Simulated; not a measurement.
Reactions of `NC1(N)N[SiH2]1`.

Isolated molecules relaxed with PBE0-D4/def2-TZVP; ΔE leaves out vibrations. CBS: MP2 limit from def2 TZ/QZ plus the TZ coupled-cluster correction, frozen cores. This one scheme is used for every species, atoms too. Functionals use def2-TZVPP. B3LYP here is the variant with VWN-RPA as its local correlation; programs differ in this. Open shells (•) are unrestricted, without spin–orbit coupling. Spin–orbit coupling would lower the free atoms: a little for C, Si. One conformer a species, not always the lowest.

```json
{"reaction": "`NC1(N)N[SiH2]1` → C• + 7 H• + 3 N• + Si•", "CCSD(T)/CBS(def2) (kJ/mol)": "4128"}
{"reaction": "`NC1(N)N[SiH2]1` → `N/C=N/[SiH2]N`", "CCSD(T)/CBS(def2) (kJ/mol)": "?"}
{"reaction": "`NC1(N)N[SiH2]1` → `N=C[SiH](N)N`", "CCSD(T)/CBS(def2) (kJ/mol)": "-237"}
{"reaction": "`NC1(N)N[SiH2]1` + H₂O → `NC1(O)N[SiH2]1` + NH₃", "CCSD(T)/CBS(def2) (kJ/mol)": "?"}
{"reaction": "`NC1(N)N[SiH2]1` + H₂ → `NC1N[SiH2]1` + NH₃", "CCSD(T)/CBS(def2) (kJ/mol)": "-70"}
{"reaction": "`NC1(N)N[SiH2]1` → `N=C(N)[SiH2]N`", "CCSD(T)/CBS(def2) (kJ/mol)": "-166"}
```

Problem. Fill in the missing values. (An estimate is asked.)

Solution. Computed: `NC1(N)N[SiH2]1` → `N/C=N/[SiH2]N`: -235.0 kJ/mol; `NC1(N)N[SiH2]1` + H₂O → `NC1(O)N[SiH2]1` + NH₃: -0.3 kJ/mol.

Largest T1 diagnostic: 0.013, for `N=C(N)[SiH2]N`.

Wall-clock times of runs on species here (2 to 12 atoms): PBE0-D4/def2-TZVPP single point (9 runs), 0.05 to 3.5 s each; CCSD(T)/def2-TZVPP single point (9 runs), 0.1 s to 3.1 min each. They ran on 2 to 4 threads of various AMD EPYC and Arm Neoverse processors (where recorded). Some hosts were shared, and the program was a development build.
